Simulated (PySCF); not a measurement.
Geometry (Å), atoms numbered from 1 in this order:
```xyz
21

W    -0.4204    0.0026   -0.3359
C    -1.3566   -0.6657    1.6989
C    -1.2964    0.7651    1.6904
C     0.0741    1.1435    1.6711
C     0.8599   -0.0447    1.6689
C    -0.0246   -1.1603    1.6887
H    -2.2611   -1.2703    1.7401
H    -2.1465    1.4442    1.7257
H     0.4616    2.1613    1.6681
H     1.9483   -0.0922    1.6849
H     0.2721   -2.2081    1.6995
Si    1.9744   -0.0335   -1.3795
H     2.7181   -1.2598   -0.9365
H     2.7644    1.1451   -0.8881
H     2.0216   -0.0050   -2.8729
C    -0.1560    1.5801   -1.5123
O     0.0007    2.5358   -2.1375
C    -2.1639    0.0357   -1.3059
O    -3.1848    0.0597   -1.8336
C    -0.2016   -1.5808   -1.5167
O    -0.0701   -2.5370   -2.1468
```

Geometry: PBE0-D3(BJ)/def2-SVP; GIAO shifts from PySCF, gas phase, scalar relativity only through the core potential, averaged over equivalent atoms.

At PBE0/pcSseg-1 (def2-TZVP on W) (291 basis functions):
| atoms | δ (ppm) |
| --- | --- |
| C18 | 247.4 |
| C16/C20 | 235.7 |
| C2/C3/C4/C5/C6 | 94.3 |
| H7/H8/H9/H10/H11 | 5.16 |
| H13/H14/H15 | 4.01 |
| Si12 | -49.9 |
| O19 | 471.5 |
| O17/O21 | 445.6 |

δ = σ(ref) − σ, references computed at the same level: 13C (σ = 184.41 ppm), 1H (σ = 31.27 ppm), 29Si (σ = 351.99 ppm) against TMS; 17O (σ = 334.56 ppm) vs H2O.

What do these become at KT2/pcSseg-1 (def2-TZVP on W)?

Results:


```csv
atoms,δ at KT2/pcSseg-1 (def2-TZVP on W),change
C18,223.1,-24.3
C16/C20,212.3,-23.4
C2/C3/C4/C5/C6,86.9,-7.4
H7/H8/H9/H10/H11,5.06,-0.10
H13/H14/H15,4.06,+0.05
Si12,-56.5,-6.6
O19,447.0,-24.5
O17/O21,424.7,-20.9
```

Chemical shifts δ = σref − σ; 13C (183.22 ppm), 1H (31.18 ppm), 29Si (361.05 ppm) against TMS; H2O for 17O (330.66 ppm), all at this level.

The largest change is at O19 (oxygen bonded to C). Cost: 291 basis functions. The order of the carbon signals is the same at both levels.

W is described by an effective core potential, so it has no shielding of its own here; spin–orbit effects on the atoms bonded to it, which can be large, are absent, and the values of these neighbours are rough. Unscaled 17O shifts of doubly bonded oxygen tend to come out too high, by tens of ppm or more. Experimental scales use liquid or dissolved standards, which lie at an offset from isolated H2O (liquid H2O: subtract about 36 ppm).

Wall times with 21 atoms in the input: PBE0/pcSseg-1 W:def2-TZVP NMR shielding, 45 s; KT2/pcSseg-1 W:def2-TZVP NMR shielding, 46 s. They ran on 2 threads of AMD EPYC 9R45. This isn't a like-for-like benchmark. The hosts were shared, so the times are rough.
